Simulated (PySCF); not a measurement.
Input for PySCF:
```python
from pyscf import gto, scf
import numpy

mol = gto.M(
    atom='''
Si    0.00000000   -0.00000000    0.00000000
F     0.88552320    0.90402113    0.92229500
F    -0.91389002   -0.91243756    0.88560507
F    -0.89400971    0.90408216   -0.91401078
F     0.92237653   -0.89566573   -0.89388928
''',
    basis='aug-cc-pvdz',
    verbose=4,
)
print('smallest overlap eigenvalue', numpy.linalg.eigvalsh(mol.intor('int1e_ovlp'))[0])

mf = scf.RHF(mol)
mf = mf.density_fit(auxbasis='def2-universal-jkfit')
mf.kernel()
```

**Question.** Estimate the total energy that PySCF with DF-HF/aug-cc-pVDZ returns for this input.

**Answer.** -686.9956 Eh

**Question.** Estimate the HOMO-LUMO gap that DF-HF/aug-cc-pVDZ returns for this input.

**Answer.** 20.00 eV

**Question.** What is the computed HOMO energy (DF-HF/aug-cc-pVDZ)?

**Answer.** -18.54 eV

**Question.** What number of basis functions does DF-HF/aug-cc-pVDZ give?

**Answer.** 119

**Question.** What is the computed nuclear repulsion energy (DF-HF/aug-cc-pVDZ)?

**Answer.** 270.8961 Eh
